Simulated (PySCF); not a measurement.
CuF2, SMILES [F][Cu-][F], charge -1, multiplicity 1. Atoms are numbered in the order given.

```xyz
3

Cu     0.0000     0.0000     0.0000
F      0.0000     0.0000    -1.8163
F      0.0000     0.0000     1.8163
```
Charge -1, spin multiplicity 1.

Geometry: B3LYP-D3(BJ)/def2-TZVPD. The multiplicity is an assumed one; other spin states were not compared.

All values below come from PBE/def2-TZVPD in PySCF.

Mulliken values depend strongly on the basis, most of all with diffuse functions as here. Atomic charges (e):

```tsv
atom	meta-Löwdin	IAO	Mulliken
Cu1	0.56	0.58	0.19
F2	-0.78	-0.79	-0.60
F3	-0.78	-0.79	-0.60
```
